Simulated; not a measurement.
Reactions of CH₆InNO, SMILES `C[O][InH][NH2]`.

Calculated with an electronic-structure code (gas phase, PBE0-D4/def2-TZVP geometries, no zero-point term in ΔE). CCSD(T)/CBS is the MP2 limit (def2-TZVPP, def2-QZVPP) plus CCSD(T) − MP2 in def2-TZVPP, frozen cores. This one scheme is used for every species. Functionals use def2-TZVPP. Triplets are unrestricted, without spin–orbit coupling. def2 core potentials past Kr. For Br, Ge, In outer-core shells are correlated without core-valence functions, which leaves a few kJ/mol of doubt a bond. Scalar relativity is left out up to krypton. One conformer a species, not always the lowest.

```tsv
reaction	ωB97X-V (kJ/mol)	HF/CBS(def2) (kJ/mol)	CCSD(T)/CBS(def2) (kJ/mol)
`C[O][InH][NH2]` + H₂ → `[NH2][InH2]` + CH₃OH	3	-17	13
`C[O][InH][NH2]` + HBr → `C[O][InH][Br]` + NH₃	-134	-152	-133
`C[O][InH][NH2]` + H₂ → `C[O][InH2]` + NH₃	-13	-30	-4
`C[O][InH][NH2]` → `[CH2]` (triplet) + `[NH2][InH][OH]`	389	236	373
`C[O][InH][NH2]` + `C[O][Ge]([CH3])([OH])[Cl]` → `C[O][InH][O]C` + `[CH3][Ge]([NH2])([OH])[Cl]`	16	14	15
```

Largest T1 diagnostic: 0.017, for `C[O][InH2]`.

Wall times of runs on species here: PBE0-D4/def2-TZVP vibrational analysis (11 runs), 0.15 s to 3.9 min each. They ran on 2 to 4 threads of various AMD EPYC and Arm Neoverse processors (where recorded). Some shared hosts; development build.
